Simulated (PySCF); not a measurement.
A PySCF script (with the pyscf-properties extension) for the NMR shieldings of `FC1=C[C@@H](F)[SiH2]CCS1`, C5H8F2SSi, on a GFN2-xTB geometry:

```python
import basis_set_exchange as bse
import numpy as np
from pyscf import gto, dft
from pyscf.prop import nmr

atoms = """
F    -0.815238    3.132199   -0.087792
C    -0.771936    1.828549    0.254711
C    -1.580521    0.952768   -0.322374
C    -1.593344   -0.495075    0.001697
F    -2.735439   -1.068020   -0.533095
Si   -0.047926   -1.420358   -0.707541
C     1.456640   -0.913721    0.347331
C     1.690678    0.585260    0.468671
S     0.433438    1.446043    1.495008
H    -2.260147    1.279703   -1.096616
H    -1.663591   -0.643865    1.085982
H    -0.298445   -2.853144   -0.569216
H     0.118739   -0.997038   -2.100290
H     2.355722   -1.357498   -0.084874
H     1.362971   -1.329220    1.352566
H     2.628808    0.786624    0.987298
H     1.712593    1.078824   -0.501376
"""
names = dict.fromkeys(["F", "C", "Si", "S", "H"], "pcSseg-1")
basis = {el: gto.basis.parse(bse.get_basis(n, elements=[el], fmt="nwchem")) for el, n in names.items()}
mol = gto.M(atom=atoms, basis=basis, charge=0, verbose=0)
mf = dft.RKS(mol, xc="PBE0")
mf.grids.level = 2
mf.grids.alignment = dft.numint.BLKSIZE   # the property module wants whole blocks of grid points
mf.conv_tol = 1e-9
mf.kernel()

calc = nmr.RKS(mf)   # GIAO
C = mf.mo_coeff
Co = C[:, mf.mo_occ > 0]
resp = mf.gen_response(singlet=True, hermi=2)
def vind(x):   # induced exchange potential for any number of trial vectors
    d = np.einsum("pi,xij,qj->xpq", C, 2 * x.reshape(-1, C.shape[1], Co.shape[1]), Co, optimize=True)
    return np.einsum("xpq,pi,qj->xij", resp(d - d.transpose(0, 2, 1)), C, Co, optimize=True).ravel()
mo1, _ = nmr.rhf.solve_mo1(calc, with_cphf=vind)
sigma = calc.kernel(mo1)
for i, s in enumerate(sigma):   # ppm
    print("%2d %-2s %9.2f" % (i, mol.atom_pure_symbol(i), np.trace(s) / 3))
```

Problem. Give the expected output.

Solution. 
```
 0 F     250.08
 1 C      19.34
 2 C      54.85
 3 C      99.47
 4 F     425.93
 5 Si    405.23
 6 C     167.55
 7 C     147.57
 8 S     446.39
 9 H      25.14
10 H      25.46
11 H      27.54
12 H      27.64
13 H      30.41
14 H      30.17
15 H      28.69
16 H      29.05
```

These numbers come from an equivalent density-fitted implementation of the same equations, which agrees with the script to about 0.01 ppm for H and up to a few tenths of a ppm for heavy atoms, so last digits may differ.

Problem. Turn these shieldings into chemical shifts. Referencing at the same level of theory: $^{19}$F (σ = 170.95 ppm) against CFCl3; TMS for $^{13}$C (σ = 186.93 ppm) and $^{29}$Si (σ = 349.16 ppm) and $^{1}$H (σ = 31.72 ppm); CS2 for $^{33}$S (σ = 503.73 ppm).

Solution. Averaging equivalent atoms: F 0: -79.1; F 4: -255.0; C 1: 167.6; C 2: 132.1; C 3: 87.5; C 7: 39.4; C 6: 19.4; Si 5: -56.1; S 8: 57; H 9: 6.58; H 10: 6.26; H 11: 4.18; H 12: 4.07; H 15: 3.03; H 16: 2.66; H 14: 1.55; H 13: 1.30 ppm. Unscaled 19F shifts against computed CFCl3 carry errors that often reach 10 to 50 ppm.

Size and cost of the density-fitted run: 207 basis functions, 87 s wall time on 1 thread of an Arm Neoverse N1, shared host; peak memory 0.93 GiB.
